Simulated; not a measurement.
Results of a calculation; reference values are marked as such.
Ac+, 88 electrons, occupied as [Rn] 7s2 (the NIST ground configuration). Code: a radial shooting solver on a logarithmic mesh with Libxc functionals. Model: scalar-relativistic Kohn-Sham, SOGGA, spin-polarised, spherical densities, point nucleus.

Radial electron density D(r) = 4 pi r^2 rho(r):

```
   r/bohr * D(r) (the largest magnitude, 172, reaches the edge; | marks zero)
0.0009044 |    *
 0.001061 |     *
 0.001245 |       *
 0.001462 |         *
 0.001715 |           *
 0.002013 |             *
 0.002343 |                *
  0.00275 |                   *
 0.003227 |                       *
 0.003787 |                          *
 0.004444 |                              *
 0.005215 |                                 *
 0.006071 |                                    *
 0.007124 |                                      *
  0.00836 |                                        *
 0.009811 |                                        *
  0.01151 |                                       *
  0.01351 |                                     *
  0.01573 |                                    *
  0.01846 |                                   *
  0.02166 |                                    *
  0.02542 |                                        *
  0.02983 |                                             *
  0.03473 |                                                  *
  0.04075 |                                                      *
  0.04782 |                                                      *
  0.05612 |                                                  *
  0.06586 |                                             *
  0.07728 |                                           *
  0.08997 |                                            *
   0.1056 |                                                 *
   0.1239 |                                                    *
   0.1454 |                                                *
   0.1706 |                                       *
   0.2002 |                                *
   0.2331 |                               *
   0.2735 |                                   *
    0.321 |                                    *
   0.3767 |                               *
   0.4421 |                      *
   0.5146 |               *
   0.6039 |           *
   0.7087 |          *
   0.8317 |         *
    0.976 |      *
    1.145 |    *
    1.333 |  *
    1.565 |  *
    1.836 | *
    2.155 |*
    2.529 |*
    2.968 |*
    3.455 *
    4.054 *
    4.758 *
    5.583 *
    6.552 *
    7.689 *
    8.951 *
     10.5 *
```

D(r) has 4 maxima, at r = 0.00913, 0.0445, 0.124, 0.308 bohr, and minima at 0.0182, 0.0785, 0.220 bohr, inside which lie 1.85, 10.89, 30.13 electrons.

Run time: the run behind this took 0.3 s of wall time on one thread (processor not recorded).
